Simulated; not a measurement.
Consider the substitution at a C–B bond: `FCB(Cl)O[SiH3]` + `OC(F)[SiH3]` → `FCOC(F)[SiH3]` + `[SiH3]OBCl`.

Computed with an electronic-structure code on PBE0-D4/def2-TZVP structures; ΔE is electronic, products minus reactants. CCSD(T)/CBS is the MP2 limit (def2-TZVPP, def2-QZVPP) plus CCSD(T) − MP2 in def2-TZVPP, frozen cores. This one scheme is used for every species. DFT in def2-TZVPP. B3LYP here is the variant with VWN-RPA as its local correlation; programs differ in this. Each species was taken in one conformer, which may not be the lowest.

`FCB(Cl)O[SiH3]`:

Z-matrix (Å, degrees):
```
C
B 1 1.572
F 1 1.382 2 112.8
H 1 1.098 2 110.1 3 121.5
H 1 1.098 2 110.1 3 -121.5
O 2 1.332 1 122.8 3 -0.1
Cl 2 1.780 1 116.4 3 179.9
Si 6 1.666 2 133.8 1 -180.0
H 8 1.482 6 109.6 2 60.4
H 8 1.482 6 109.5 2 -60.9
H 8 1.479 6 105.9 2 179.8
```

`OC(F)[SiH3]`:

```xyz
9

O     1.467   -0.703   -0.095
C     0.416   -0.121    0.579
F    -0.141   -1.035    1.477
Si   -0.924    0.391   -0.686
H     2.207   -0.831    0.508
H     0.749    0.721    1.202
H    -1.319   -0.799   -1.475
H    -2.087    0.931    0.063
H    -0.367    1.446   -1.571
```

`FCOC(F)[SiH3]`:

```xyz
12

F     1.953   -0.627   -1.588
C     1.358    0.588   -1.345
O     0.695    0.564   -0.131
C    -0.487   -0.164   -0.122
F    -1.474    0.550   -0.796
Si   -1.023   -0.432    1.693
H     0.673    0.789   -2.175
H     2.139    1.344   -1.267
H    -0.366   -1.103   -0.676
H    -2.328   -1.137    1.689
H    -1.145    0.892    2.349
H     0.004   -1.263    2.367
```

`[SiH3]OBCl`:

Z-matrix (Å, degrees):
```
Si
O 1 1.668
H 1 1.482 2 109.7
H 1 1.479 2 105.7 3 119.2
H 1 1.482 2 109.7 3 -121.7
B 2 1.335 1 132.7 3 60.9
Cl 6 1.771 2 120.6 1 0.0
H 6 1.191 2 121.3 1 180.0
```

Task: Is it downhill or uphill in electronic energy at CCSD(T)/CBS, and by how much? (An estimate is asked.)

Result: the program gave: Uphill: ΔE = +35.4 kJ/mol.

Task: What do these levels give: PBE-D4, B3LYP-D4, ωB97X-V, ωB97M-V, PBE, r2SCAN, MP2/def2-TZVPP, SCS-MP2/def2-TZVPP, CCSD/def2-TZVPP, MP2/def2-QZVPP, MP2/CBS(def2), CCSD/CBS(def2)? (Estimate.)

Result: Computed: PBE-D4 37.4, B3LYP-D4 34.7, ωB97X-V 31.2, ωB97M-V 35.1, PBE 36.8, r2SCAN 34.8, MP2/def2-TZVPP 33.8, SCS-MP2/def2-TZVPP 30.3, CCSD/def2-TZVPP 32.1, MP2/def2-QZVPP 36.3, MP2/CBS(def2) 38.1, CCSD/CBS(def2) 36.4 kJ/mol.

Largest T1 diagnostic among the species: 0.012.

In def2-TZVPP, CCSD(T) changes the Hartree–Fock value by +5.7 kJ/mol (the triples alone add −1.0 kJ/mol) and MP2 changes it by +8.4 kJ/mol.

Wall-clock times of runs on species here (8 to 12 atoms): PBE-D4/def2-TZVPP single point (4 runs), 2.5 to 3.8 s each on 2 to 4 threads; B3LYP-D4/def2-TZVPP single point (4 runs), 4.9 to 7 s each on 2 to 4 threads; B97M-V/def2-TZVPP single point (2 runs), 9.1 to 11 s each on 2 threads; wB97M-V/def2-TZVPP single point (4 runs), 12 to 20 s each on 2 to 4 threads; PBE0-D4/def2-TZVP relaxation (4 runs), 28 to 48 s each on 2 to 4 threads; CCSD(T)/def2-TZVPP single point (4 runs), 11 s to 8.3 min each on 2 to 4 threads, plus one NVIDIA H100 GPU for one of the runs. They ran on Arm Neoverse V1 or Arm Neoverse V2 (where recorded). Some hosts and some GPUs were shared, and the program was a development build.
